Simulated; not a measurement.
The same atomization along the group Cl, Br, I.

Gas-phase electronic energies from the program, PBE0-D4/def2-TZVP geometries. CCSD(T)/CBS is the MP2 limit (def2-TZVPP, def2-QZVPP) plus CCSD(T) − MP2 in def2-TZVPP, frozen cores. This one scheme is used for every species, atoms too. For atomizations the MP2-based limit and the directly extrapolated one differ by several kJ/mol either way, and by 10 to 25 for some Ge, Se and Sn compounds, so smaller differences from it don't rank the levels. Functionals use def2-TZVPP. Open shells (•) are unrestricted, without spin–orbit coupling. Spin–orbit coupling would lower the free atoms: a little for C, Cl; clearly for Br; strongly for I, Sn. Elements past krypton have def2 core potentials. Bonds to Br, I, Sn are less sure, by a few kJ/mol each and by 10 to 20 or more in all where they break to atoms, as the def2 sets lack core-valence functions. Scalar relativity is left out up to krypton.

```csv
reaction,B2PLYP (kcal/mol),revPBE-D4 (kcal/mol),CCSD(T)/CBS(def2) (kcal/mol)
`[CH3][Sn]([CH3])([CH3])[Cl]` → Cl• + 3 C• + 9 H• + Sn•,1168.7,1169.9,1190.1
`[CH3][Sn]([CH3])([CH3])[Br]` → Br• + 3 C• + 9 H• + Sn•,1158.9,1159.4,1182.0
`[CH3][Sn]([CH3])([CH3])[I]` → I• + 3 C• + 9 H• + Sn•,1146.4,1147.2,1170.2
```

Largest T1 diagnostic: 0.011, for Sn•.

Wall times of runs on species here (14 atoms): PBE-D4/def2-TZVPP single point (3 runs), 5.5 to 11 s each; PBE0-D4/def2-TZVP vibrational analysis (3 runs), 2.7 to 4.2 min each. They ran on one NVIDIA H100 GPU, with 2 threads of AMD EPYC 7R13. The hosts and some GPUs were shared with other jobs. The program was a development build.
